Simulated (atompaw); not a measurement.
## Cutoff test, molybdenum, PAW (atompaw)

* Element: Mo (Z = 42)
* Generator: atompaw 4.2.0.5
* Type: PAW
* Functional: PBE
* Relativity: scalar-relativistic
* Frozen core: [Ar] 3d10
* Valence charge: 14
* Reference configuration: 4s2 4p6 4d5 5s1 5p0
* Partial waves: 4s (bound); 5s (bound); 4p (bound); 5p (bound, empty); 4d (bound); 4d channel at 0.55 Ry
* Local potential: bessel scheme, radius 2.05 bohr
* Core correction: smooth core density matched at 1.60 bohr
* Augmentation charge: sinc compensation charge, radius 2.10 bohr; PAW radius 2.20 bohr; waves and projectors: bloechl

The pseudo-atom Hamiltonian at the reference potential is diagonalised in spherical Bessel functions j_l(qr) that vanish at 20 bohr, with q² up to the cutoff. All-electron valence levels (Ry): 4s -4.7294, 5s -0.3004, 4p -2.8286, 5p -0.0767, 4d -0.2758.

How do the lowest levels (Ry) of each channel move with the cutoff, and are there ghosts?

| cutoff (Ry) | s #1 | s #2 | p #1 | p #2 | p #3 | d #1 | f #1 | f #2 | Σ f·Δε (mRy) |
| --- | --- | --- | --- | --- | --- | --- | --- | --- | --- |
| 8 | -4.4215 | -0.2727 | -2.2741 | -0.0465 | 0.0615 | -0.0760 | 0.1048 | 0.2240 | 4969.9 |
| 12 | -4.6470 | -0.2949 | -2.6113 | -0.0613 | 0.0555 | -0.2023 | 0.1048 | 0.2240 | 1842.2 |
| 15 | -4.6917 | -0.2984 | -2.7342 | -0.0688 | 0.0529 | -0.2384 | 0.1048 | 0.2240 | 831.6 |
| 21 | -4.7254 | -0.3003 | -2.8041 | -0.0743 | 0.0511 | -0.2712 | 0.1048 | 0.2240 | 178.5 |
| 30 | -4.7291 | -0.3004 | -2.8267 | -0.0765 | 0.0504 | -0.2754 | 0.1048 | 0.2240 | 14.6 |
| 40 | -4.7294 | -0.3004 | -2.8285 | -0.0766 | 0.0504 | -0.2758 | 0.1048 | 0.2240 | 1.2 |
| 45 | -4.7294 | -0.3004 | -2.8286 | -0.0766 | 0.0504 | -0.2758 | 0.1048 | 0.2240 | 0.3 |
| 55 | -4.7294 | -0.3004 | -2.8286 | -0.0766 | 0.0504 | -0.2758 | 0.1048 | 0.2240 | 0.0 |
| 400 | -4.7294 | -0.3004 | -2.8286 | -0.0766 | 0.0504 | -0.2758 | 0.1048 | 0.2240 | 0.0 |

Result: no extra level below or beside the all-electron valence levels (s, p, d, f tested); 10 mRy is reached at 35 Ry and 1 mRy at 45 Ry.

The atompaw run behind this needed 4 s (wall time) on one thread (processor not recorded).
